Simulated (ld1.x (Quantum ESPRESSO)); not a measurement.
# plutonium: ultrasoft pseudisation with PBE, scalar-relativistic reference atom.

Input for ld1.x (Quantum ESPRESSO) 7.5:

```
&input
   title='Pu', zed=94., rel=1, dft='PBE', iswitch=3,
   config='[Rn] 5f6 6d0 7s1.75 7p0',
   nld=4, rlderiv=4.85, eminld=-2.0, emaxld=5.0, deld=0.02
 /
 &inputp
   pseudotype=3, tm=.true., lloc=-2, rcloc=0.95,
   nlcc=.true., new_core_ps=.true., rcore=0.70,
   file_pseudopw='Pu.UPF', file_wfcaegen='ae.wfc', file_wfcncgen='nc.wfc', file_beta='beta', file_chi='chi', file_wfcusgen='us.wfc'
 /
8
7S  1  0   1.75   0.00  2.40  2.85  0.0
7S  1  0   0.00   3.55  2.40  2.85  0.0
7P  2  1   0.00   0.00  3.55  4.45  0.0
7P  2  1   0.00   0.65  3.55  4.45  0.0
6D  3  2   0.00   0.00  2.30  3.10  0.0
6D  3  2   0.00   0.40  2.30  3.10  0.0
5F  4  3   6.00   0.00  0.80  1.00  0.0
5F  4  3   0.00   0.30  0.80  1.00  0.0
 &test
   configts(1)='5f6 6d0 7s1.75 7p0'
 /
```

Command:

```bash
ld1.x < Pu.in > Pu.out
```

Resulting log (shortened: banner, matrices, multipoles, cross overlaps and the repeated all-electron block are left out):

```
[... start of the log left out ...]
       Zero norm: self consistency problem; state:  3 (l=  0, j=0.0)
       Zero norm: self consistency problem; state:  1 (l=  3, j=0.0)
       Zero norm: self consistency problem; state:  3 (l=  0, j=0.0)
       Zero norm: self consistency problem; state:  1 (l=  3, j=0.0)
       Zero norm: self consistency problem; state:  3 (l=  0, j=0.0)
       Zero norm: self consistency problem; state:  1 (l=  3, j=0.0)
       Zero norm: self consistency problem; state:  3 (l=  0, j=0.0)
       Zero norm: self consistency problem; state:  1 (l=  3, j=0.0)
       Zero norm: self consistency problem; state:  3 (l=  0, j=0.0)
       Zero norm: self consistency problem; state:  1 (l=  3, j=0.0)
       Zero norm: self consistency problem; state:  3 (l=  0, j=0.0)
       Zero norm: self consistency problem; state:  1 (l=  3, j=0.0)
       Zero norm: self consistency problem; state:  3 (l=  0, j=0.0)
       Zero norm: self consistency problem; state:  1 (l=  3, j=0.0)
       Zero norm: self consistency problem; state:  3 (l=  0, j=0.0)
       Zero norm: self consistency problem; state:  1 (l=  3, j=0.0)
       Zero norm: self consistency problem; state:  3 (l=  0, j=0.0)
       Zero norm: self consistency problem; state:  1 (l=  3, j=0.0)
       Zero norm: self consistency problem; state:  3 (l=  0, j=0.0)
       Zero norm: self consistency problem; state:  1 (l=  3, j=0.0)
       Zero norm: self consistency problem; state:  3 (l=  0, j=0.0)
       Zero norm: self consistency problem; state:  1 (l=  3, j=0.0)
       Zero norm: self consistency problem; state:  3 (l=  0, j=0.0)
       Zero norm: self consistency problem; state:  1 (l=  3, j=0.0)
       Zero norm: self consistency problem; state:  3 (l=  0, j=0.0)
       Zero norm: self consistency problem; state:  1 (l=  3, j=0.0)
       Zero norm: self consistency problem; state:  3 (l=  0, j=0.0)
       Zero norm: self consistency problem; state:  1 (l=  3, j=0.0)
       Zero norm: self consistency problem; state:  3 (l=  0, j=0.0)

 %%%%%%%%%%%%%%%%%%%%%%%%%%%%%%%%%%%%%%%%%%%%%%%%%%%%%%%%%%%%%%%%%%%%%%%%%%%%%%
     Error in routine run_pseudo (1):
     Errors in PS-KS equation
 %%%%%%%%%%%%%%%%%%%%%%%%%%%%%%%%%%%%%%%%%%%%%%%%%%%%%%%%%%%%%%%%%%%%%%%%%%%%%%

     stopping ...
```

The run stopped because the pseudo-atom solver did not find the valence states with the expected number of nodes, which is the usual sign of a ghost state.

The run took about 2.5 s on one core of a shared server CPU.
